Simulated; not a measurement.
Computed with an electronic-structure code on PBE0-D4/def2-TZVP structures; ΔE is electronic, products minus reactants. CBS: MP2 limit from def2 TZ/QZ plus the TZ coupled-cluster correction, frozen cores. This one scheme is used for every species. DFT in def2-TZVPP.

Reaction (formal exchange of groups at a C–Al bond): `C#[C][Al]([CH3])[C]#C` + `C#[C][AlH2]` → `C#CC#[C][AlH2]` + `C#[C][AlH][CH3]`

`C#[C][Al]([CH3])[C]#C`:

Cartesian coordinates in Å:
```
C 2.666 0.392 1.491
C 1.618 0.232 0.906
Al -0.029 0.027 -0.030
C -0.758 1.480 -1.082
C -0.910 -1.656 0.120
C -1.492 -2.715 0.197
H 3.589 0.528 2.009
H -0.918 2.366 -0.459
H -1.708 1.220 -1.554
H -0.057 1.778 -1.868
H -2.001 -3.650 0.269
```

`C#[C][AlH2]`:

Cartesian coordinates in Å:
```
C -0.256 -0.651 -1.698
C -0.086 -0.222 -0.578
Al 0.179 0.454 1.184
H -0.405 -1.029 -2.684
H -0.842 0.043 2.318
H 1.410 1.405 1.457
```

`C#CC#[C][AlH2]`:

```xyz
8

C     2.039    1.661    1.705
C     1.255    1.023    1.049
C     0.369    0.302    0.308
C    -0.424   -0.345   -0.355
Al   -1.664   -1.355   -1.391
H     2.733    2.224    2.284
H    -1.710   -1.120   -2.951
H    -2.598   -2.390   -0.649
```

`C#[C][AlH][CH3]`:

```xyz
9

C     1.316   -2.397    0.276
C     0.957   -1.296   -0.077
Al    0.387    0.444   -0.630
C    -1.134    1.257    0.268
H     1.634   -3.367    0.585
H     1.189    1.138   -1.806
H    -2.033    0.650    0.122
H    -0.966    1.303    1.349
H    -1.349    2.267   -0.087
```

(1) Is it downhill or uphill in electronic energy at CCSD(T)/CBS, and by how much? (Estimate.)

(2) What do these levels give: r2SCAN0-D4, ωB97X-V, r2SCAN, BHLYP, HF/def2-SVP, MP2/CBS(def2)? (An estimate is asked.)

Largest T1 diagnostic among the species: 0.014.

## Answers

(1) The program gave: Uphill: ΔE = +0.64 eV.

(2) The calculation gave: r2SCAN0-D4 0.47, ωB97X-V 0.60, r2SCAN 0.39, BHLYP 0.53, HF/def2-SVP 0.60, MP2/CBS(def2) 0.56 eV.

From r2SCAN to r2SCAN0 (25 % exact exchange), in def2-TZVPP and without D4, ΔE moves by +0.08 eV. Leaving LDA and LC-ωPBE aside and taking each functional with its dispersion term where it has one, the values, not all of them listed here, spread over 0.34 eV, from PBE-D4 to ωB97M-V. LDA lies −0.12 eV from PBE without D4.

Wall-clock times of runs on species here (6 to 11 atoms): PBE-D4/def2-TZVPP single point (4 runs), 1.4 to 4.2 s each on 2 to 4 threads; LC-wPBE/def2-TZVPP single point (2 runs), 2.1 to 4.9 s each on 2 threads; r2SCAN0-D4/def2-TZVPP single point (4 runs), 2.7 to 9 s each on 2 to 4 threads; B97M-V/def2-TZVPP single point (4 runs), 4.5 to 18 s each on 2 to 4 threads; PBE0-D4/def2-TZVP relaxation (4 runs), 7.5 to 31 s each on 2 to 4 threads; PBE0-D4/def2-TZVP vibrational analysis (4 runs), 36 s to 3.7 min each on 2 to 4 threads. They ran on various AMD EPYC and Arm Neoverse processors (where recorded). Some hosts were shared, so the times are rough. The program was a development build.
